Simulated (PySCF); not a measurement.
# cyclo-(F2SnO)3: computed shieldings and shifts

cyclo-(F2SnO)3, F6O3Sn3, point group Cs.

Geometry:
```
atom   x (Å)   y (Å)   z (Å)
 Sn1  -0.408  -1.981  -0.291
  F2  -2.046  -2.907  -0.595
  F3   0.973  -3.298  -0.293
  O4  -0.456  -1.069   1.433
 Sn5   0.007   0.769   1.892
  F6  -1.497   1.630   2.689
  F7   1.401   0.789   3.192
  O8   0.571   1.723   0.285
 Sn9   0.431   1.195  -1.590
 F10  -0.867   2.266  -2.486
 F11   2.096   1.482  -2.473
 O12  -0.088  -0.682  -1.712
```

GIAO calculations in PySCF 2.14 on the PBE0-D3(BJ)/def2-SVP structure: isolated species, scalar relativity only through the core potential, equivalent atoms averaged; basis pcSseg-1 (def2-TZVP on Sn).

Question: Give the isotropic shieldings (ppm) with B3LYP, PBE0.

Answer: 
```json
{"atoms": "F2/F3/F6/F7/F10/F11", "environment": "fluorine bonded to Sn", "B3LYP": "324.4", "PBE0": "335.6"}
{"atoms": "O4/O8/O12", "environment": "oxygen bonded to 2 Sn", "B3LYP": "213.9", "PBE0": "227.6"}
{"atoms": "HOMO–LUMO gap (eV)", "environment": "–", "B3LYP": "5.61", "PBE0": "6.23"}
```

Question: And the chemical shifts, against references computed in the same way?

Answer: 
```json
{"atoms": "F2/F3/F6/F7/F10/F11", "nucleus, reference": "19F, CFCl3", "B3LYP": "-152.5", "PBE0": "-158.3"}
{"atoms": "O4/O8/O12", "nucleus, reference": "17O, H2O", "B3LYP": "120.1", "PBE0": "106.9"}
```

Question: Which part of the shielding of F2/F3/F6/F7/F10/F11 depends on the functional?

Answer: Diamagnetic: B3LYP 473, PBE0 472 ppm; paramagnetic: B3LYP -149, PBE0 -137 ppm. The diamagnetic part, set mainly by inner electrons, hardly moves; the paramagnetic part goes with low-lying magnetically allowed excitations and carries the spread.

Sn is described by an effective core potential, so it has no shielding of its own here; spin–orbit effects on the atoms bonded to it, which can be large, are absent, and the values of these neighbours are rough. Unscaled 19F shifts against computed CFCl3 carry errors that often reach 10 to 50 ppm. Experimental scales use liquid or dissolved standards, which lie at an offset from isolated H2O (liquid H2O: subtract about 36 ppm).

Wall-clock times with 12 atoms in the input: B3LYP/pcSseg-1 Sn:def2-TZVP NMR shielding, 4.2 min; PBE0/pcSseg-1 Sn:def2-TZVP NMR shielding, 5.5 min. They ran on one thread of Intel Xeon at 2.5 GHz. The times give a sense of scale, and aren't a controlled comparison. The hosts were shared, so the times are rough.
